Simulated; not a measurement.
Question: Rn11+, configuration [Xe] 4f14 5d7 (the NIST ground configuration). Calculated with a radial shooting solver on a logarithmic mesh with Libxc functionals: scalar-relativistic Kohn-Sham, PBEsol, spin-polarised, spherical densities, finite nucleus; open shells are filled with parallel spins first (spin-orbit coupling, left out, can overturn this in heavy ions); Fermi nuclear charge, rms radius 5.6915 fm. Some entries of the table are withheld. Estimate them.

| orbital | occ. | eigenvalue (eV) | r(max) (bohr) |
|---|---|---|---|
| 1s up | 1 | -98702.05 | 0.009131 |
| 1s down | 1 | -98702.04 | 0.009131 |
| 2s up | 1 | -18124.80 | 0.05344 |
| 2s down | 1 | -18124.29 | 0.05344 |
| 2p up | 3 | -15405.93 | 0.04491 |
| 2p down | 3 | -15405.50 | 0.04491 |
| 3s up | 1 | -4580.854 | 0.1508 |
| 3s down | 1 | -4580.615 | 0.1508 |
| 3p up | 3 | -3811.625 | 0.1519 |
| 3p down | 3 | -3811.367 | 0.1519 |
| 3d up | 5 | -3072.676 | 0.1239 |
| 3d down | 5 | -3072.282 | 0.1239 |
| 4s up | 1 | -1227.365 | 0.3374 |
| 4s down | 1 | -1226.876 | 0.3375 |
| 4p up | 3 | -975.1277 | 0.3576 |
| 4p down | 3 | -974.6572 | 0.3576 |
| 4d up | 5 | -697.5650 | 0.3619 |
| 4d down | 5 | -697.0127 | 0.3619 |
| 4f up | 7 | -394.9334 | 0.3200 |
| 4f down | 7 | -394.2903 | 0.3200 |
| 5s up | 1 | (1) | (2) |
| 5s down | 1 | (3) | (4) |
| 5p up | 3 | -298.9457 | 0.7918 |
| 5p down | 3 | -295.9566 | 0.7900 |
| 5d up | 5 | (5) | 0.9033 |
| 5d down | 2 | (6) | 0.9016 |

Answer: 
(1) 5s up eigenvalue (eV): -374.9688
(2) 5s up r(max) (bohr): 0.7158
(3) 5s down eigenvalue (eV): -372.3702
(4) 5s down r(max) (bohr): 0.7143
(5) 5d up eigenvalue (eV): -212.0355
(6) 5d down eigenvalue (eV): -208.8552

The calculation behind this took 0.24 s of wall time on one thread (processor not recorded).
